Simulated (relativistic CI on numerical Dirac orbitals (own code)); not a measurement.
Line list: Electric-dipole lines, Cm³⁴⁺

These numbers are calculated, not measured: Dirac-Coulomb-Breit CI, orbitals from a KLI potential per configuration, model QED (radiative potential, 1s self-energy scaled to tabulated hydrogen-like ionisation energies), unscaled Slater integrals (own radial code, finite nucleus).

CI space (outside the closed core [Kr] 4d10): 4f¹⁴5s², 4f¹⁴5s5p, 4f¹⁴5s5d, 4f¹⁴5s5f, 4f¹³5s²5p, 4f¹⁴5p5d, 4f¹⁴5s5g, 4f¹³5s²5d, 4f¹⁴5p², 4f¹³5p³, 4f¹³5p²5d, 4f¹⁴5d², 4f¹³5p5d², 4f¹³5d³, 4f¹⁴5f², 4f¹³5p5f², 4f¹³5d5f². Double excitations out of closed p, d and f shells are left out; levels of such configurations are missing from the list, as are those of other unlisted configurations, and high levels can miss mixing partners.

```tsv
λ vac (nm)	Lower	Upper	A (s⁻¹)	log gf	S velocity/length
5.5426	4f¹³5s²5p ³G3 [11]	4f¹³5s²5d ³G°3 [51]	7.17e+11	0.36	0.96
5.5542	4f¹³5s²5p ³D3 [9]	4f¹³5s²5d ³G°4 [44]	5.37e+11	0.35	0.97
5.5679	4f¹³5s²5p ³G4 [10]	4f¹³5s²5d ³G°4 [44]	7.59e+11	0.50	0.97
5.5755	4f¹³5s²5p ³D3 [9]	4f¹³5s²5d ³F°3 [43]	9.83e+11	0.51	0.96
5.5923	4f¹⁴5p² ¹D2 [8]	4f¹⁴5p5d ³D°3 [38]	6.51e+11	0.33	1.00
5.6177	4f¹⁴5s5p ³P°0 [2]	4f¹⁴5s5d ³D1 [13]	8.40e+11	0.08	1.01
5.6238	4f¹³5s²5p ³G3 [11]	4f¹³5s²5d ³H°4 [47]	1.27e+12	0.73	0.98
5.6306	4f¹³5s²5p ³G4 [10]	4f¹³5s²5d ³H°5 [42]	1.28e+12	0.83	0.98
5.6500	4f¹³5p³ ³G5 [62]	4f¹³5p²5d ³H°6 [157]	1.75e+12	1.04	1.01
5.6591	4f¹³5s²5p ³D3 [9]	4f¹³5s²5d ³P°2 [41]	1.27e+12	0.48	0.98
5.6908	4f¹⁴5s5p ³P°1 [3]	4f¹⁴5s5d ³D2 [14]	1.38e+12	0.53	1.02
5.6934	4f¹⁴5p² ³P0 [4]	4f¹⁴5p5d ³D°1 [24]	1.65e+12	0.38	1.01
6.8480	4f¹⁴5s5p ³P°2 [5]	4f¹⁴5p² ³P2 [17]	5.66e+11	0.30	1.03
6.9675	4f¹⁴5s5d ³D2 [14]	4f¹⁴5p5d ³D°3 [38]	1.12e+12	0.76	0.97
7.0169	4f¹⁴5s² ¹S0 [1]	4f¹⁴5s5p ¹P°1 [6]	8.97e+11	0.30	1.00
7.1209	4f¹⁴5s5p ³P°1 [3]	4f¹⁴5p² ¹D2 [8]	3.86e+11	0.17	1.02
7.3192	4f¹⁴5s5p ¹P°1 [6]	4f¹⁴5p² ³P2 [17]	8.43e+11	0.53	1.01
7.3264	4f¹⁴5s5d ³D3 [15]	4f¹⁴5p5d ³F°4 [39]	9.55e+11	0.84	0.99
8.3097	4f¹⁴5s5d ³D3 [15]	4f¹⁴5s5f ³F°4 [33]	3.96e+11	0.57	0.92
8.4876	4f¹⁴5s5d ¹D2 [16]	4f¹⁴5s5f ³F°3 [34]	3.89e+11	0.47	0.90
8.6042	4f¹⁴5p² ³P2 [17]	4f¹⁴5p5d ¹F°3 [46]	9.76e+11	0.88	0.97
8.7714	4f¹⁴5s5p ³P°2 [5]	4f¹⁴5s5d ³D3 [15]	4.67e+11	0.58	0.99
8.7921	4f¹³5s²5p ³G5 [19]	4f¹³5s²5d ³H°6 [50]	4.76e+11	0.86	0.94
8.7926	4f¹³5s²5p ³G4 [26]	4f¹³5s²5d ³H°5 [59]	4.76e+11	0.78	0.94
8.7958	4f¹³5s²5p ³F4 [23]	4f¹³5s²5d ³G°5 [55]	3.35e+11	0.63	0.95
8.9663	4f¹⁴5p² ³P1 [7]	4f¹⁴5p5d ³P°2 [29]	3.89e+11	0.37	0.99
9.0370	4f¹⁴5p² ¹D2 [8]	4f¹⁴5p5d ³F°3 [30]	3.11e+11	0.43	1.00
9.2010	4f¹⁴5s5p ¹P°1 [6]	4f¹⁴5s5d ¹D2 [16]	2.89e+11	0.26	0.99
9.2292	4f¹⁴5s5f ³F°4 [33]	4f¹⁴5s5g ³G5 [75]	4.59e+11	0.81	0.99
9.6952	4f¹⁴5p5d ¹F°3 [46]	4f¹⁴5d² ³F4 [91]	5.26e+11	0.82	1.14
```

Terms are leading LS components. Brackets give the number of a level in order of energy, since labels repeat. The list gives strong lines, with weight on those to low levels, among the lowest 200 of 3180 levels, so that lines to higher ones, which can be the strongest, are missing. Levels whose partners in the same complex of configurations lie outside the list can be far off, and so can their lines. Rates are taken at the computed energies, electric ones in the length gauge. A velocity-to-length ratio far from 1 marks an uncertain rate.

At this charge energies of transitions that change n are usually good to better than 1 %, and those within a shell (Δn = 0) to a few per cent.

LS names give the leading component of a level, which can be under half, so a name can repeat, a term be missing and a line seem to break the LS rules.

Timing: the run behind this took 4.5 s of wall time on one thread of Arm Neoverse N1. The host was shared with other jobs.
